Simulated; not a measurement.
CH$_{5}$B$_{2}$FO. Total charge 0; spin multiplicity 1. The bonds changed during the relaxation, so this is another structure than the one it started from.

```xyz
10

B    -0.4057    0.9671   -0.1981
C    -0.3378   -0.4738    0.3831
B     1.0605   -0.4528   -0.2245
O    -1.0692   -1.3538    0.9549
F    -1.2221    1.2667   -1.2470
H    -0.1505    1.8138    0.6229
H     0.9249    0.7791   -0.7265
H     1.1575   -1.2264   -1.1425
H     2.0156   -0.2931    0.4862
H    -1.9732   -1.0269    1.0915
```

Question: What are the harmonic wavenumbers in cm⁻¹ at PBE0-D4/def2-TZVP (finite differences of forces, unscaled)? (Estimate.)

Answer: The calculation gave: 119, 203, 283, 349, 475, 592, 666, 788, 812, 835, 942, 974, 1025, 1045, 1078, 1236, 1377, 1528, 1629, 1943, 2527, 2538, 2601, 3697.

Question: Is this a minimum?

Answer: Yes, all 24 modes are real.

Question: Give the ideal-gas thermochemistry at 298.15 K and 1 bar (rigid rotor, harmonic oscillator; point group C1, symmetry number 1).

Answer: Zero-point energy 175.0 kJ/mol; H(298) − E = 192.9 kJ/mol; entropy 314.3 J/(mol·K), of which translation 162.5, rotation 107.6, vibration 44.2; G(298) − E = 99.2 kJ/mol.

Question: And at 400, 500, 600, 800 and 1000 K?

Answer: 
```tsv
T (K)	H − E (kJ/mol)	S (J/mol/K)	G − E (kJ/mol)
400	203.6	345.0	65.6
500	216.1	372.9	29.7
600	230.3	398.7	-8.9
800	262.3	444.5	-93.4
1000	297.9	484.2	-186.3
```

Question: Rotational constants (cm⁻¹)?

Answer: 0.2644, 0.1275, 0.0954.

Wall-clock times of runs on this molecule (10 atoms): PBE0-D4/def2-TZVP relaxation, 26 s; PBE0-D4/def2-TZVP vibrational analysis, 2.3 min. They ran on 2 threads of Arm Neoverse V2. The hosts were shared, so the times are rough. The program was a development build.
